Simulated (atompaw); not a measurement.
Pseudopotential generation for Ag: PAW (atompaw), PBEsol, scalar-relativistic.

```json
{"Element": "silver (Ag)", "Generator": "atompaw 4.2.0.5", "Type": "PAW", "Functional": "PBEsol", "Relativity": "scalar-relativistic", "Frozen core": "[Ar] 3d10", "Valence charge": "19", "Reference configuration": "4s2 4p6 4d10 5s1 5p0", "Partial waves": "4s (bound): rc 1.00 bohr; 5s (bound): rc 1.55 bohr; 4p (bound): rc 1.05 bohr; 5p (bound, empty): rc 1.55 bohr; 4d (bound): rc 1.75 bohr; 4d channel at 0.95 Ry: rc 1.75 bohr", "Local potential": "bessel scheme, radius 1.25 bohr", "Core correction": "smooth core density matched at 0.90 bohr", "Augmentation charge": "sinc compensation charge, radius 1.65 bohr; PAW radius 1.75 bohr; waves and projectors: custom rrkj gramschmidtortho"}
```

(1) Does this generation succeed?

Answers

(1) No. atompaw 4.2.0.5 stopped with "atompaw: The overlap operator has at least one negative eigenvalue!": the overlap operator built from these waves and projectors is not positive definite.

Run time: the atompaw run behind this lasted 3.9 s of wall time on one thread (processor not recorded).
